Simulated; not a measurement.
A nudged elastic band was laid between two geometries of CH3AsFNO (8 atoms, charge 0, multiplicity 1).

These are results of RKS PBE-D4/def2-SVP, not measurements.

* movable images: 7
* climbing image: yes
* spring: 5.0 eV/Å²
* optimiser: quadratic models (default)
* start path: through a guess of the saddle point
* force threshold: 0.05 eV/Å
* iteration limit: 60
* end points: relaxed

First end point:

```xyz
8
Properties=species:S:1:pos:R:3
N -0.276 0.706 1.225
C 0.489 -0.240 0.856
F 1.206 -1.030 1.676
O 0.690 -0.593 -0.403
As -0.171 0.608 -1.589
H -0.291 0.836 2.243
H 0.043 -0.420 -2.728
H -1.599 0.076 -1.336
```

Last end point:

```xyz
8
Properties=species:S:1:pos:R:3
N 0.434 0.916 1.453
C 0.409 -0.016 0.622
F 0.101 -1.316 0.825
O 0.737 0.175 -0.700
As -0.930 0.731 -2.066
H 0.117 0.614 2.383
H 0.886 -0.685 -1.154
H -1.662 -0.477 -1.420
```

(1) What changes between the two ends?

(2) Give the energies along the band, and the barrier.

(3) What is the geometry of the highest image?

Answers

(1) Bonds broken: As5–H7. Bonds formed: O4–H7.

(2) It converged. The highest image is number 6 of 0 to 8, 2.48 eV above the first end and 0.07 eV above the last; the last end lies 2.41 eV above the first. Neighbouring images differ by up to 1.2 eV, so the band resolves the path poorly. A vibrational analysis at the climbing image gives one clearly imaginary mode, 311i cm⁻¹: a first-order saddle point. The orbitals stay closed-shell, which can raise the energy where a bond breaks towards radicals; this wasn't checked here.

| image | path coordinate (Å) | energy (eV) | As5–H7 (Å) | O4–H7 (Å) |
| --- | --- | --- | --- | --- |
| 0 | 0.00 | 0.00 | 1.55 | 2.42 |
| 1 | 0.53 | 0.04 | 1.55 | 2.42 |
| 2 | 1.05 | 0.12 | 1.55 | 2.44 |
| 3 | 1.58 | 0.23 | 1.55 | 2.42 |
| 4 | 2.10 | 0.61 | 1.52 | 2.11 |
| 5 | 2.63 | 1.83 | 1.61 | 1.57 |
| 6 | 3.15 | 2.48 | 2.04 | 1.05 |
| 7 | 4.13 | 2.43 | 2.55 | 0.98 |
| 8 | 5.12 | 2.41 | 2.48 | 0.98 |

(3) 
```xyz
8
Properties=species:S:1:pos:R:3
N -0.217 0.712 1.221
C 0.526 -0.120 0.644
F 1.175 -1.161 1.201
O 0.814 -0.083 -0.689
As -0.629 0.560 -2.224
H -0.254 0.546 2.236
H 0.439 -0.882 -1.257
H -1.761 0.372 -1.187
```

Time of the run: 12 min on 2 threads of Arm Neoverse N1 (shared host).
